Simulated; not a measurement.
The numbers below are computed, except where a source is named.
All-electron atom: the mendelevium ion Md21+ in [Hg].

Level of theory: scalar-relativistic Kohn-Sham, BLYP, spin-polarised, spherical densities, finite nucleus; Fermi nuclear charge, rms radius 5.89 fm (estimated from 0.836 A^(1/3) + 0.57 fm) (a radial shooting solver on a logarithmic mesh with Libxc functionals).

Energy parts (eV):
part                       energy
total                  -965035.06
kinetic                1186746.23
electron-nucleus      -2450321.26
Hartree                 313282.56
exchange-correlation    -14742.59

Orbitals (lengths in bohr, moments of r in powers of bohr; <r^-3> diverges for s and p1/2; r(max) is where P^2 peaks):
1s: occ. 2; eigenvalue (eV) -146717.1; r(max) 0.006776; <r> 0.01181; <1/r> 146.7
2s: occ. 2; eigenvalue (eV) -28870.56; r(max) 0.04154; <r> 0.04951; <1/r> 34.66
2p: occ. 6; eigenvalue (eV) -23198.16; <r^-3> 71460; r(max) 0.03660; <r> 0.04751; <1/r> 27.27
3s: occ. 2; eigenvalue (eV) -7870.210; r(max) 0.1184; <r> 0.1281; <1/r> 12.64
3p: occ. 6; eigenvalue (eV) -6328.014; <r^-3> 18000; r(max) 0.1237; <r> 0.1346; <1/r> 10.60
3d: occ. 10; eigenvalue (eV) -5178.270; <r^-3> 1817; r(max) 0.1016; <r> 0.1231; <1/r> 9.714
4s: occ. 2; eigenvalue (eV) -2465.494; r(max) 0.2623; <r> 0.2743; <1/r> 5.556
4p: occ. 6; eigenvalue (eV) -1962.208; <r^-3> 5001; r(max) 0.2850; <r> 0.2995; <1/r> 4.754
4d: occ. 10; eigenvalue (eV) -1523.432; <r^-3> 469.9; r(max) 0.2872; <r> 0.3089; <1/r> 4.291
4f: occ. 14; eigenvalue (eV) -1084.485; <r^-3> 109.3; r(max) 0.2445; <r> 0.2971; <1/r> 3.959
5s: occ. 2; eigenvalue (eV) -927.1775; r(max) 0.5283; <r> 0.5451; <1/r> 2.632
5p: occ. 6; eigenvalue (eV) -758.1453; <r^-3> 1414; r(max) 0.5884; <r> 0.6091; <1/r> 2.268
5d: occ. 10; eigenvalue (eV) -597.2706; <r^-3> 122.2; r(max) 0.6432; <r> 0.6739; <1/r> 1.985
6s: occ. 2; eigenvalue (eV) -458.1807; r(max) 0.9893; <r> 0.9934; <1/r> 1.395
6p: occ. 0; eigenvalue (eV) -393.9525; <r^-3> 492.5; r(max) 1.108; <r> 1.108; <1/r> 1.228
7s: occ. 0; eigenvalue (eV) -279.4910; r(max) 1.670; <r> 1.601; <1/r> 0.8621

The highest occupied level is 6s at -458.18 eV. For comparison, the ionisation energy in NIST's Atomic Spectra Database is 462 eV (theoretical). In exact Kohn-Sham theory the highest level is minus the ionisation energy, but local and semilocal functionals leave it too shallow, through self-interaction and a potential that decays too fast; potentials with the right tail come closer. The electron density at the nucleus is 1.497e+07 e/bohr^3 (large components only).

Beside tabulated values, note that scalar-relativistic runs lack spin-orbit coupling.

Timing: the calculation behind this took 0.32 s of wall time on one thread (processor not recorded).
